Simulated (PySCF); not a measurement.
These are B3LYP-D3(BJ)/def2-TZVP // TPSS-D3(BJ)/def2-SVP (PySCF 2.14.0) values and carry that method's errors. Gas-phase values, no solvent. B3LYP has the VWN-RPA correlation part, as in Gaussian. 

Reference species: [Pt(CO)4] (neutral, multiplicity 1).

```json
{
  "LUMO": "-1.41 eV",
  "HOMO–LUMO gap": "6.16 eV"
}
```

Changed species: [Pt(CO)3(CS)] (L = CS; the reference has L = CO).

Task: Give the shifts of the LUMO and HOMO–LUMO gap.

Result: the LUMO drops by 0.93 eV, to -2.34 eV; the HOMO–LUMO gap drops by 1.29 eV, to 4.87 eV.
